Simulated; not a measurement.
Reaction (ligand exchange at the Si–C bond): `O[SiH](O)C[SiH](O)Cl` + NH₃ → `N[SiH](O)Cl` + `C[SiH](O)O`

Gas-phase electronic energies from the program, PBE0-D4/def2-TZVP geometries. CCSD(T)/CBS is the MP2 limit (def2-TZVPP, def2-QZVPP) plus CCSD(T) − MP2 in def2-TZVPP, frozen cores. This one scheme is used for every species. One conformer a species, not always the lowest.

```
               species  SCS-MP2/def2-QZVPP energy (Eh)
`O[SiH](O)C[SiH](O)Cl`                     -1305.77684
                   NH₃                       -56.47914
         `N[SiH](O)Cl`                      -881.16462
          `C[SiH](O)O`                      -481.10553
```

(1) Work out ΔE.

Largest T1 diagnostic among the species: 0.011.

## Answers

(1) ΔE = (-881.16462) + (-481.10553) − (-1305.77684) − (-56.47914) = -0.01417 Eh = -8.9 kcal/mol. CCSD(T)/CBS gives -7.4 kcal/mol.

The D4 term adds +3.8 kcal/mol with B3LYP and +2.2 kcal/mol with PBE0; it sums over pairs of atoms, weighted by their polarisabilities, and B3LYP, whose exchange is more repulsive, gets the larger term. In def2-TZVPP, CCSD(T) changes the Hartree–Fock value by +7.0 kcal/mol (the triples alone add +1.2 kcal/mol) and MP2 changes it by +7.0 kcal/mol.

B3LYP here is the variant with VWN-RPA as its local correlation; programs differ in this.

Wall-clock times of runs on species here (4 to 14 atoms): PBE0-D4/def2-TZVPP single point (4 runs), 0.46 to 9.5 s each on 2 threads, plus one NVIDIA H100 GPU for one of the runs; PBE0-D4/def2-TZVP vibrational analysis (3 runs), 7.5 s to 2.2 min each on 2 threads. The processor was AMD EPYC 7R13 (where recorded). Some hosts and some GPUs were shared, so the times are rough. The program was a development build.
